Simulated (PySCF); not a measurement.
Substituent effects on chemical shifts

Parent skeleton `[BH:1]1[CH2:2][CH2:3][CH2:4][CH2:5]1`; one hydrogen on atom 2 is replaced by X. Hydrogens on one atom are averaged.

- PBE0/pcSseg-1 with gauge-including orbitals
- PBE0-D3(BJ)/def2-SVP structure
- code: PySCF 2.14
- relativity neglected, no solvent, one computed conformer

References, each an isolated molecule treated in the same way: BF3·OEt2 for ¹¹B; ¹³C, ¹H against TMS.

Parent (X = H): B1 92.4, C2 34.9, C3 29.2, C4 29.2, C5 34.9, H(B1) 7.93, H(C2) 1.30, H(C3) 1.65, H(C4) 1.65 ppm. Effects are Δδ = δ(X) − δ(H), positive for deshielding.

(1) Give Δδ (ppm) for X = vinyl, CH2OCH3, SCH3, BH2, OSiH3, N-pyrrolyl, cBu, OiPr, Ph.

(2) Which position responds most, and to which substituents?

Results:

(1) 
```
         X               SMILES    B1     C2     C3    C4    C5  H(B1)  H(C2)  H(C3)  H(C4)
     vinyl      C=C[C@@H]1BCCC1  -1.7  +25.2   +7.1  -0.6  +0.4  -0.42  +0.09  +0.03  +0.07
   CH2OCH3       COC[C@H]1BCCC1  +1.3  +13.1   +2.4  +0.1  +0.0  -0.07  -0.36  +0.10  +0.03
      SCH3       CS[C@@H]1BCCC1  -3.2  +20.1   +7.4  -0.9  -0.3  -0.39  +0.55  +0.15  +0.07
       BH2        B[C@@H]1BCCC1  -7.1  +46.2   +7.8  +1.8  +0.4  -0.29  +1.11  +0.65  +0.17
     OSiH3   [SiH3]O[C@H]1BCCC1  -5.4  +52.6   +5.4  -4.9  -1.9  -0.31  +2.08  +0.15  -0.03
N-pyrrolyl  B1CCC[C@@H]1n1cccc1  -1.1  +19.9  +10.1  -0.9  +1.6  +0.04  +2.72  +0.10  +0.23
       cBu   B1CCC[C@@H]1C1CCC1  -3.4  +26.5   +4.3  -0.4  +0.0  -0.27  -0.92  -0.17  +0.00
      OiPr    CC(C)O[C@H]1BCCC1  -4.7  +51.1   +1.7  -4.8  -2.4  -0.31  +1.89  +0.11  -0.05
        Ph  B1CCC[C@H]1c1ccccc1  -2.2  +24.2  +11.6  -0.5  +0.9  -0.37  +0.45  +0.31  +0.13
```

(2) C2: from +13.1 ppm with CH2OCH3 to +52.6 ppm with OSiH3.

Time and hardware: 10 timed runs behind this (PBE0/pcSseg-1 NMR shielding; inputs of 14 to 24 atoms) took 9.2 to 86 s of wall time each (median 36 s), on one thread of various Arm Neoverse processors (where recorded). Some hosts were shared with other jobs, which can slow a run.
